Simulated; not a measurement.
Reactions of CH₅FS₂Si, SMILES `CS[SiH](F)S`.

Calculated with an electronic-structure code (gas phase, PBE0-D4/def2-TZVP geometries, no zero-point term in ΔE). CCSD(T)/CBS is the MP2 limit (def2-TZVPP, def2-QZVPP) plus CCSD(T) − MP2 in def2-TZVPP, frozen cores. This one scheme is used for every species, atoms too. No spin–orbit coupling; open shells (•) take unrestricted orbitals. Spin–orbit coupling would lower the free atoms: a little for C, F, S, Si. One conformer a species, not always the lowest.

Order these by ΔE at CCSD(T)/CBS, lowest first. (Estimate.)
A. `CS[SiH](F)S` → `[CH2]` (triplet) + `F[SiH](S)S`
B. `CS[SiH](F)S` + CH₃OH → `CO[SiH](F)S` + CH₃SH
C. `CS[SiH](F)S` → `CSS` + `F[SiH]`
D. `CS[SiH](F)S` + NH₃ → `CS[SiH](N)F` + H₂S
E. `CS[SiH](F)S` → C• + F• + 5 H• + 2 S• + Si•
F. `CS[SiH](F)S` + `BN[SiH2]C` → `CBN[SiH2]C` + `F[SiH](S)S`
G. `CS[SiH](F)S` + H₂S → `F[SiH](S)S` + CH₃SH
H. `CS[SiH](F)S` → CH₃SH + `F[Si]S`

F (-53.4 kJ/mol), B (-45.0 kJ/mol), D (-6.0 kJ/mol), G (+5.0 kJ/mol), H (+213.8 kJ/mol), C (+363.1 kJ/mol), A (+426.5 kJ/mol), E (+3534.5 kJ/mol).

Largest T1 diagnostic: 0.015, for `F[Si]S`.

Wall-clock times of runs on species here (3 to 15 atoms): PBE0-D4/def2-TZVPP single point (14 runs), 0.25 to 5 s each; PBE0-D4/def2-TZVP vibrational analysis (13 runs), 1.9 s to 3.8 min each. They ran on 2 to 4 threads of various AMD EPYC, Arm Neoverse and Intel Xeon processors (where recorded). Some hosts were shared with other jobs. The program was a development build.
